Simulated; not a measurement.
Reactions of `[F][Mo]([F])(=[S])([Cl])[Cl]`.

Program: an electronic-structure code. Geometries: PBE0-D4/def2-TZVP. ΔE: electronic, gas phase. CCSD(T)/CBS is the MP2 limit (def2-TZVPP, def2-QZVPP) plus CCSD(T) − MP2 in def2-TZVPP, frozen cores. This one scheme is used for every species. DFT in def2-TZVPP. Elements past krypton have def2 core potentials. For Ga, Ge, In, Mo outer-core shells are correlated without core-valence functions, which leaves a few kJ/mol of doubt a bond. Scalar relativity is left out up to krypton. Each species was taken in one conformer, which may not be the lowest.

```
                                                                                                     reaction  ωB97M-V (kJ/mol)  CCSD(T)/CBS(def2) (kJ/mol)
                               `[F][Mo]([F])(=[S])([Cl])[Cl]` + CH₃OH → `C[O][Mo]([F])(=[S])([Cl])[Cl]` + H–F                -4                         -21
                     `[F][Mo]([F])(=[S])([Cl])[Cl]` + `C=C(C)O` → `[OH][Mo]([F])([F])(=[S])[Cl]` + `C=C(C)Cl`                15                          16
                                  `[F][Mo]([F])(=[S])([Cl])[Cl]` + H₂O → `[OH][Mo]([F])([F])(=[S])[Cl]` + HCl                 9                          20
          `[F][Mo]([F])(=[S])([Cl])[Cl]` + `C[O][GaH][OH]` → `C[O][Mo]([F])(=[S])([Cl])[Cl]` + `[OH][GaH][F]`               -37                         -45
                                   `[F][Mo]([F])(=[S])([Cl])[Cl]` + H–F → `[F][Mo]([F])([F])(=[S])[Cl]` + HCl               -16                           2
      `[F][Mo]([F])(=[S])([Cl])[Cl]` + `C[O][AlH][GeH3]` → `C[O][Mo]([F])(=[S])([Cl])[Cl]` + `[F][AlH][GeH3]`               -53                         -67
   `[F][Mo]([F])(=[S])([Cl])[Cl]` + `C[SiH2][SiH](O)O` → `[OH][Mo]([F])(=[S])([Cl])[Cl]` + `C[SiH2][SiH](O)F`               -23                         -29
`[F][Mo]([F])(=[S])([Cl])[Cl]` + `[OH][In]([OH])[OH]` → `[OH][Mo]([F])(=[S])([Cl])[Cl]` + `[OH][In]([OH])[F]`                -4                          -6
                                 `[F][Mo]([F])(=[S])([Cl])[Cl]` + H₂O → `[OH][Mo]([F])(=[S])([Cl])[Cl]` + H–F                26                          19
```

Largest T1 diagnostic: 0.024, for `[OH][Mo]([F])([F])(=[S])[Cl]`.

Wall-clock times of runs on species here (2 to 13 atoms): PBE0-D4/def2-TZVPP single point (19 runs), 0.15 to 8 s each on 2 to 8 threads, plus one NVIDIA H100 GPU for 2 of the runs; CCSD(T)/def2-QZVPP single point (6 runs), 0.75 to 87 s each on 2 threads, plus one NVIDIA H100 GPU for 2 of the runs; PBE0-D4/def2-TZVP relaxation (19 runs), 0.65 s to 4.5 min each on 2 to 8 threads, plus one NVIDIA H100 GPU for 3 of the runs; PBE0-D4/def2-TZVP vibrational analysis (17 runs), 0.8 s to 4.6 min each on 2 to 8 threads, plus one NVIDIA H100 GPU for 2 of the runs. They ran on various AMD EPYC, Arm Neoverse and Intel Xeon processors (where recorded). Some hosts and some GPUs were shared with other jobs. The program was a development build.
